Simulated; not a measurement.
Consider the ligand exchange at the Si–C bond: `FCCC[SiH3]` + `[OH][Sn][Cl]` → `[SiH3][O][Sn][Cl]` + `CCCF`.

Calculated with an electronic-structure code (gas phase, PBE0-D4/def2-TZVP geometries, no zero-point term in ΔE). CCSD(T)/CBS adds triple-zeta CCSD(T) − MP2 to the extrapolated MP2 energy (def2 sets, frozen cores). Functionals use def2-TZVPP. B3LYP here is the variant with VWN-RPA as its local correlation; programs differ in this. def2 core potentials past Kr. For Sn outer-core shells are correlated without core-valence functions, which leaves a few kJ/mol of doubt a bond. One conformer a species, not always the lowest.

```
             level  ΔE (kcal/mol)  difference from CCSD(T)/CBS
            PBE-D4          -25.4                          3.6
         r2SCAN-D4          -28.2                          0.8
           PBE0-D4          -27.0                          2.0
          B3LYP-D4          -29.9                         -0.9
           ωB97X-V          -28.7                          0.3
           ωB97M-V          -28.6                          0.4
            B2PLYP          -29.9                         -0.9
               PBE          -25.2                          3.8
            r2SCAN          -28.2                          0.8
              PBE0          -26.8                          2.2
             B3LYP          -29.4                         -0.4
     HF/def2-TZVPP          -34.5                         -5.5
    MP2/def2-TZVPP          -29.8                         -0.8
SCS-MP2/def2-TZVPP          -30.8                         -1.8
   CCSD/def2-TZVPP          -29.9                         -0.9
CCSD(T)/def2-TZVPP          -29.2                         -0.2
     HF/def2-QZVPP          -34.7                         -5.7
    MP2/def2-QZVPP          -29.7                         -0.7
SCS-MP2/def2-QZVPP          -30.7                         -1.7
      HF/CBS(def2)          -34.7                         -5.7
     MP2/CBS(def2)          -29.6                         -0.6
    CCSD/CBS(def2)          -29.8                         -0.8
       CCSD(T)/CBS          -29.0                            0
```

Largest T1 diagnostic among the species: 0.017.

In def2-TZVPP, CCSD(T) changes the Hartree–Fock value by +5.3 kcal/mol (the triples alone add +0.7 kcal/mol) and MP2 changes it by +4.7 kcal/mol. From PBE to PBE0 (25 % exact exchange), in def2-TZVPP and without D4, ΔE moves by −1.6 kcal/mol.

CCSD(T)/CBS has its own doubt, a few kJ/mol and more with outer-core shells, so smaller differences from it don't rank the levels.

Wall times of runs on species here (4 to 14 atoms): PBE-D4/def2-TZVPP single point (4 runs), 0.7 to 3.7 s each; B97M-V/def2-TZVPP single point (3 runs), 2 to 13 s each; r2SCAN-D4/def2-TZVPP single point (4 runs), 1.6 to 8 s each; PBE0-D4/def2-TZVP relaxation (4 runs), 6.5 to 43 s each; PBE0-D4/def2-TZVP vibrational analysis (3 runs), 16 s to 2.8 min each; CCSD(T)/def2-TZVPP single point (4 runs), 8.5 s to 5 min each. They ran on 2 to 4 threads of Arm Neoverse V2 or Intel Xeon Platinum 8175M (where recorded). Some hosts were shared with other jobs. The program was a development build.
